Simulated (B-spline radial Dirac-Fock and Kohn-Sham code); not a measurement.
Rn⁴⁺: N6-O45O45 lines in intermediate coupling

System: the Rn⁴⁺ ion, [Xe] 4f14 5d10 6s2 6p2.

Calculated with a radial atomic solver, using Dirac-Fock energy differences between relaxed states, corrected for Breit and QED terms. The two-hole levels come from diagonalising the Coulomb interaction among the jj configurations; intensities are independent-particle Coulomb rates. Kinetic energies are from the vacuum level. No correlation. Open outer shells are spectators and are not coupled to the holes.

```
kinetic energy (eV)  J  leading jj holes (weight)  leading LS term (weight)  intensity (%)
              58.62  0                O4O4 (0.91)                ¹S0 (0.70)           19.8
              63.43  2                O4O4 (0.94)                ³F2 (0.44)           24.9
              66.15  4                O4O5 (0.96)                ¹G4 (0.93)           23.9
              66.62  1                O4O5 (1.00)                ³P1 (1.00)           10.0
              67.48  2                O4O5 (0.93)                ³P2 (0.51)           11.3
              68.69  0                O5O5 (0.91)                ³P0 (0.70)            0.0
              69.05  3                O4O5 (1.00)                ³F3 (1.00)            7.7
              71.65  2                O5O5 (0.98)                ¹D2 (0.50)            1.3
              73.28  4                O5O5 (0.96)                ³F4 (0.93)            1.1
```

The strongest line, by its leading LS label ³F2, lies at 63.43 eV. The mean weight of the leading component is 0.96 in jj and 0.75 in LS coupling, so jj labels describe these levels better.

Run: 75 s of CPU time on 1 thread of Intel(R) Xeon(R) Platinum 8375C CPU @ 2.90GHz (shared host), peak memory 0.65 GiB.
